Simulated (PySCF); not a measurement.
# Ionisation energy of Rn⁷⁸⁺ by level of theory

Rn⁷⁸⁺ [He] 2s2 2p4 (3P) → Rn⁷⁹⁺ [He] 2s2 2p3 (4S), as a difference of total energies. Computed with PySCF 2.14 in an even-tempered Gaussian basis (18 s from 60 bohr⁻², ratio 2.2; 13 p from 78 bohr⁻², ratio 2.2; 5 d from 300 bohr⁻², ratio 2.4; 5 f from 450 bohr⁻², ratio 2.4; 4 g from 680 bohr⁻², ratio 2.4), with the spin-free X2C one-electron Hamiltonian (Gaussian nucleus). Correlated levels: nothing frozen; virtual orbitals above 40 to 60 times the deepest correlated orbital energy dropped. The calculations carry no spin-orbit coupling.

```
                 method  ionisation energy (eV)
                    UHF                 23420.3
                    LDA                 23409.2
                    PBE                 23424.0
                   PBE0                 23423.6
                 r2SCAN                 23427.9
                  TPSSh                 23428.9
                    M06                 23421.0
    MP2 (all electrons)                 23422.2
SCS-MP2 (all electrons)                 23422.4
```

Spin-orbit coupling is strong in these open shells (close to jj coupling). The scalar numbers leave it out and a first-order estimate fails, so it can dominate the gap to the real levels.

For this ion Breit and QED terms and the two-electron picture change, all absent here, outweigh the differences among the correlated methods.

For comparison: 22600 ± 120 eV (theoretical estimate listed by NIST; NIST Atomic Spectra Database, ionization energies).
